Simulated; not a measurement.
Species: U35+. Configuration: [Kr] 4d10 4f11. All-electron calculation, scalar-relativistic Kohn-Sham, r2SCAN, spin-unpolarised, spherical densities, finite nucleus; meta-GGA in the generalised Kohn-Sham scheme; Fermi nuclear charge, rms radius 5.8571 fm. Program: a radial shooting solver on a logarithmic mesh with Libxc functionals.

Radial electron density D(r) = 4 pi r^2 rho(r):

```
   r/bohr * D(r) (the largest magnitude, 180, reaches the edge; | marks zero)
  0.00144 |          *
 0.001624 |           *
 0.001831 |             *
 0.002064 |               *
 0.002327 |                 *
 0.002624 |                    *
 0.002982 |                       *
 0.003362 |                         *
 0.003791 |                            *
 0.004274 |                              *
 0.004819 |                                 *
 0.005434 |                                   *
 0.006127 |                                     *
 0.006908 |                                       *
 0.007788 |                                       *
 0.008852 |                                        *
 0.009981 |                                       *
  0.01125 |                                      *
  0.01269 |                                     *
  0.01431 |                                    *
  0.01613 |                                   *
  0.01819 |                                   *
   0.0205 |                                    *
  0.02312 |                                      *
  0.02628 |                                          *
  0.02963 |                                              *
   0.0334 |                                                  *
  0.03766 |                                                     *
  0.04246 |                                                      *
  0.04788 |                                                     *
  0.05398 |                                                  *
  0.06086 |                                              *
  0.06862 |                                           *
  0.07799 |                                          *
  0.08794 |                                            *
  0.09915 |                                                *
   0.1118 |                                                   *
    0.126 |                                                   *
   0.1421 |                                               *
   0.1602 |                                        *
   0.1807 |                                 *
   0.2037 |                              *
   0.2315 |                              *
    0.261 |                                *
   0.2943 |                                  *
   0.3318 |                                *
   0.3741 |                          *
   0.4218 |                   *
   0.4756 |           *
   0.5363 |     *
   0.6046 |  *
   0.6872 |*
   0.7748 *
   0.8736 *
    0.985 *
    1.111 *
```

D(r) has 4 maxima, at r = 0.00857, 0.0425, 0.119, 0.294 bohr, and minima at 0.0173, 0.0755, 0.215 bohr, inside which lie 1.84, 10.90, 30.34 electrons.

Time and hardware: the calculation behind this took 0.1 s of wall time on one thread (processor not recorded).
